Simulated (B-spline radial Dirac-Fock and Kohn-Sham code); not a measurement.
## Binding energies of No⁹⁸⁺

System: the No⁹⁸⁺ ion, 1s2 2s2; nuclear rms radius 5.8989 fm (A = 259).

These are calculated numbers from a B-spline atomic structure program; the model is relaxed Dirac-Fock hole states (ΔSCF) with Breit and QED corrections and a finite nucleus. Correlation energy is missing from these numbers. Energies are counted from the vacuum level.

All terms are in eV, carry their sign (relaxation lowers the binding energy) and add up to the binding energy; ⟨r⟩ is the mean radius of the orbital in the initial state.

| subshell | −ε (Koopmans) | relaxation | Breit | QED | binding energy | ⟨r⟩ (bohr) |
| --- | --- | --- | --- | --- | --- | --- |
| K (1s) | 165418.4 | -8.38 | -522.01 | -377.89 | 164510.1 | 0.012 |
| L1 (2s) | 42202.2 | -0.51 | -63.87 | -72.54 | 42065.3 | 0.046 |

For the deepest level, K (1s), the Breit terms make up -0.317 % of the binding energy, QED -0.230 % and orbital relaxation -0.005 %.

Going to the tabulated ground configuration of the next ion removes an electron from L1 (2s), computed at 42065.3 eV. NIST lists 42100 ± 500 eV as the ionisation energy of this species (theoretical), +34.72 eV from the computed value, within the stated uncertainty.
